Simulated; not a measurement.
Consider the redistribution: `[OH][Y]([F])[Cl]` + `C[SiH](N)N` → `[CH3][Y]([OH])[F]` + `N[SiH](N)Cl`.

Isolated molecules relaxed with PBE0-D4/def2-TZVP; ΔE leaves out vibrations. CCSD(T)/CBS adds triple-zeta CCSD(T) − MP2 to the extrapolated MP2 energy (def2 sets, frozen cores). Functionals use def2-TZVPP. HSE06 is defined as in plane-wave codes. def2 core potentials past Kr. For Y outer-core shells are correlated without core-valence functions, which leaves a few kJ/mol of doubt a bond. One conformer a species, not always the lowest.

```
     level  ΔE (kJ/mol)
r2SCAN0-D4        145.8
  HSE06-D4        141.6
```

Task: What does CCSD(T)/CBS give? (Best estimate.)

Result: the program gave: +142.9 kJ/mol. The listed levels differ from it by 2.9, -1.3 kJ/mol.

Largest T1 diagnostic among the species: 0.014.

From PBE to PBE0 (25 % exact exchange), in def2-TZVPP and without D4, ΔE moves by +5.7 kJ/mol. In def2-TZVPP, CCSD(T) changes the Hartree–Fock value by −16.2 kJ/mol (the triples alone add −1.8 kJ/mol) and MP2 changes it by −16.5 kJ/mol. At CCSD(T), def2-SVP lies +16.2 kJ/mol from the extrapolated value and def2-TZVPP −0.6 kJ/mol.

CCSD(T)/CBS has its own doubt, a few kJ/mol and more with outer-core shells, so smaller differences from it don't rank the levels.

Wall times of runs on species here (5 to 12 atoms): PBE0-D4/def2-TZVPP single point (4 runs), 1.9 to 5.5 s each; CCSD(T)/def2-TZVPP single point (4 runs), 34 s to 2.2 min each. They ran on 2 to 4 threads of Arm Neoverse V2 (where recorded). Some hosts were shared, so the times are rough. The program was a development build.
